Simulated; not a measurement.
Reaction (ligand exchange at the Sn–C bond): `N=[CH][SnH3]` + `CC(=O)O` → `CC(=O)[O][SnH3]` + `C=N`

Program: an electronic-structure code. Geometries: PBE0-D4/def2-TZVP. ΔE: electronic, gas phase. CBS: MP2 limit from def2 TZ/QZ plus the TZ coupled-cluster correction, frozen cores. This one scheme is used for every species. DFT in def2-TZVPP. B3LYP here is the variant with VWN-RPA as its local correlation; programs differ in this. HSE06 is defined as in plane-wave codes. def2 core potentials past Kr. For Sn outer-core shells are correlated without core-valence functions, which leaves a few kJ/mol of doubt a bond. Each species was taken in one conformer, which may not be the lowest. Close contacts that the SMILES don't draw, and that count in the energies: Sn···O 2.65 Å in `CC(=O)[O][SnH3]`.

`N=[CH][SnH3]`:

Cartesian coordinates in Å:
```
N 1.802 0.205 0.232
C 0.625 0.664 0.273
Sn -1.008 -0.627 -0.295
H 2.492 0.904 0.521
H 0.402 1.696 0.586
H -0.377 -2.151 -0.706
H -1.835 0.064 -1.621
H -2.102 -0.756 1.012
```

`CC(=O)O`:

```xyz
8

C     0.658    0.509   -0.480
C    -0.163   -0.491    0.270
O     0.187   -1.595    0.586
O    -1.383   -0.007    0.568
H     0.147    0.787   -1.404
H     0.767    1.418    0.115
H     1.634    0.087   -0.703
H    -1.846   -0.708    1.048
```

`CC(=O)[O][SnH3]`:

Cartesian coordinates in Å:
```
C 1.977 -0.394 -0.402
C 0.530 -0.337 -0.028
O -0.084 -1.274 0.460
O -0.063 0.806 -0.259
Sn -2.006 0.554 0.355
H 2.524 0.380 0.140
H 2.086 -0.179 -1.467
H 2.388 -1.374 -0.174
H -2.054 0.297 2.031
H -2.525 2.133 -0.046
H -2.772 -0.611 -0.612
```

`C=N`:

```xyz
5

C     0.365   -0.078   -0.115
N    -0.875   -0.305   -0.093
H     0.862    0.740    0.419
H     1.010   -0.733   -0.703
H    -1.361    0.376    0.491
```

**Question.** Is it downhill or uphill in electronic energy at CCSD(T)/CBS, and by how much? (An estimate is asked.)

**Answer.** The calculation gave: Downhill: ΔE = -18.6 kcal/mol.

**Question.** What do these levels give: LDA (SPW92), PBE-D4, B2PLYP, PBE, PBE0, B3LYP, HSE06, MP2/def2-SVP, CCSD(T)/def2-SVP, HF/def2-TZVPP, MP2/def2-TZVPP, SCS-MP2/def2-QZVPP? (Best estimate.)

**Answer.** The calculation gave: LDA (SPW92) -15.0, PBE-D4 -15.9, B2PLYP -17.5, PBE -15.4, PBE0 -15.5, B3LYP -16.5, HSE06 -15.4, MP2/def2-SVP -19.0, CCSD(T)/def2-SVP -18.5, HF/def2-TZVPP -18.3, MP2/def2-TZVPP -17.5, SCS-MP2/def2-QZVPP -18.6 kcal/mol.

Largest T1 diagnostic among the species: 0.016.

The D4 term adds −0.9 kcal/mol with B3LYP and −0.5 kcal/mol with PBE0; it sums over pairs of atoms, weighted by their polarisabilities, and B3LYP, whose exchange is more repulsive, gets the larger term. In def2-TZVPP, CCSD(T) changes the Hartree–Fock value by +0.9 kcal/mol (the triples alone add −0.4 kcal/mol) and MP2 changes it by +0.8 kcal/mol.

Wall-clock times of runs on species here (5 to 11 atoms): PBE-D4/def2-TZVPP single point (4 runs), 1.1 to 2.5 s each; PBE0-D4/def2-TZVPP single point (4 runs), 0.8 to 2.6 s each; MP2/def2-QZVPP single point (3 runs), 8.5 to 20 s each; PBE0-D4/def2-TZVP relaxation (4 runs), 8.5 to 70 s each; CCSD(T)/def2-TZVPP single point (4 runs), 2.5 s to 4.5 min each; PBE0-D4/def2-TZVP vibrational analysis (4 runs), 11 s to 2.5 min each. They ran on 2 to 4 threads of Arm Neoverse V1 or Arm Neoverse V2 (where recorded). Some hosts were shared with other jobs. The program was a development build.
